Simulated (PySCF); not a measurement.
Several structures and their simulated spectra, in scrambled order.

A. SMILES C=C1CC(C)C1
B. 3,3-dimethyl-1-butyne (SMILES CC(C#C)(C)C)
C. `Cc1cccc2nn[nH]c12`

Spectrum 1. ¹H NMR (400 MHz, computed): δ 11.26 (br s, 1H), 8.38 (d, 1H), 7.65 (m, 1H), 7.62 (m, 1H), 2.77 (s, 3H). ¹³C{¹H} NMR (computed): δ 149.3 (C), 139.5 (C), 131.8 (CH), 128.4 (CH), 124.4 (CH), 123.2 (C), 20.0 (CH3).

Spectrum 2. ¹H NMR (400 MHz, computed): δ 1.53 (s, 1H), 1.30 (s, 9H). ¹³C{¹H} NMR (computed): δ 97.7 (C), 74.2 (CH), 32.9 (CH3), 27.6 (C).

Spectrum 3. ¹H NMR (400 MHz, computed): δ 5.25 (s, 2H), 2.96 (m, 2H), 2.30 (m, 1H), 2.29 (m, 2H), 1.13 (d, 3H). ¹³C{¹H} NMR (computed): δ 154.2 (C), 115.3 (CH2), 39.1 (CH2), 25.1 (CH), 24.7 (CH3).

How the numbers were obtained: J couplings at B3LYP/pcJ-1 (spin–dipole term left out of most H,H and C,H couplings), geometry from GFN2-xTB, shieldings: GIAO PBE0/pcSseg-1, in PySCF (equivalent nuclei averaged, one conformer, no solvent, relativity neglected).

Chemical shifts δ = σref − σ; ¹H, ¹³C vs TMS, all at this level. Multiplet labels drop J under 1 Hz and among equivalent protons, and merge close values. Unscaled 3J(H,H) run several per cent high. Where no couplings were computed, multiplicities follow the n + 1 count of equivalent neighbours, and m marks all less simple cases (inequivalent or close neighbours, rings, F or P nearby). Shifts are as computed. Against solution values, carbons near 30 ppm lie about +3 ppm off and those near 130 ppm about +5 ppm. Of 1211 compounds with measured shifts, 218 miss one by over three times the rms of a fit or turn the order of signals round; such compounds aren't used in these exercises. OH and NH positions are gas-phase values without hydrogen bonding to other molecules.

Problem. Match each spectrum to its structure.

Solution. 1–C, 2–B, 3–A.

- Spectrum 1 (C): 7 ¹³C signals; δC 131.8 is an aromatic CH; δC 128.4 is an aromatic CH.
- Spectrum 2 (B): 4 ¹³C signals; δC 97.7 is an alkyne carbon; δC 74.2 is a terminal alkyne carbon.
- Spectrum 3 (A): 5 ¹³C signals; δC 154.2 is a fully substituted alkene carbon; δC 115.3 is a terminal =CH2 carbon.

Wall-clock times: PBE0/pcSseg-1 NMR shielding (3 runs, 16 to 17 atoms), 15 to 40 s each; B3LYP/pcJ-1 indirect spin-spin coupling (16 atoms), 51 s. They ran on one thread of Arm Neoverse V1 (where recorded). This isn't a like-for-like benchmark. Some hosts were shared with other jobs, which can slow a run.
